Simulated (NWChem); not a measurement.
```tsv
	SMILES	formula	geometry optimised at
A	CCBCl	C2H6BCl	PBE0/def2-SVP
B	[OH][Be][CH](C)C	C3H8BeO	B3LYP/6-31G* (spherical d)
C	[AlH2][SH]	AlH3S	PBE0/def2-SVP
D	[Mg]([Cl])[NH2]	MgNH2Cl	B3LYP/6-31G* (spherical d)
```

### Question
Rank by vertical ionisation energy (ΔSCF), lowest first, as NWChem gives it at B3LYP/6-31+G*. Flexible species stand in one conformer each, which need not be the lowest.

### Answer
D (9.17 eV), B (9.56 eV), C (10.25 eV), A (10.50 eV)
